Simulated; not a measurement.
Computed with an electronic-structure code on PBE0-D4/def2-TZVP structures; ΔE is electronic, products minus reactants. CBS: MP2 limit from def2 TZ/QZ plus the TZ coupled-cluster correction, frozen cores. DFT in def2-TZVPP. Elements past krypton have def2 core potentials. For Ge, In outer-core shells are correlated without core-valence functions, which leaves a few kJ/mol of doubt a bond. Scalar relativity is left out up to krypton. One conformer a species, not always the lowest.

Consider the substitution at a C–O bond: `CC[O][GeH]([F])[F]` + `[CH3][In]([OH])[Cl]` → `CC[O][In]([CH3])[Cl]` + `[OH][GeH]([F])[F]`.

| species | r2SCAN energy (Eh) |
| --- | --- |
| `CC[O][GeH]([F])[F]` | -2431.81524 |
| `[CH3][In]([OH])[Cl]` | -766.18866 |
| `CC[O][In]([CH3])[Cl]` | -844.78116 |
| `[OH][GeH]([F])[F]` | -2353.22732 |

(1) Work out ΔE.

Largest T1 diagnostic among the species: 0.014.

Results:

(1) ΔE = (-844.78116) + (-2353.22732) − (-2431.81524) − (-766.18866) = -0.00458 Eh = -0.12 eV. CCSD(T)/CBS gives -0.13 eV.

In def2-TZVPP, CCSD(T) changes the Hartree–Fock value by −0.07 eV (the triples alone add −0.01 eV) and MP2 changes it by −0.07 eV. The D4 term adds −0.04 eV with B3LYP and −0.02 eV with PBE0; it sums over pairs of atoms, weighted by their polarisabilities, and B3LYP, whose exchange is more repulsive, gets the larger term.

B3LYP here is the variant with VWN-RPA as its local correlation; programs differ in this.

Wall times of runs on species here (6 to 14 atoms): PBE0-D4/def2-TZVPP single point (4 runs), 1 to 17 s each on 2 to 4 threads, plus one NVIDIA H100 GPU for 2 of the runs; PBE0-D4/def2-TZVP vibrational analysis (3 runs), 39 s to 2.6 min each on 2 to 4 threads, plus one NVIDIA H100 GPU for one of the runs. They ran on AMD EPYC 7R13 or AMD EPYC 9R45 (where recorded). Some hosts and some GPUs were shared, so the times are rough. The program was a development build.
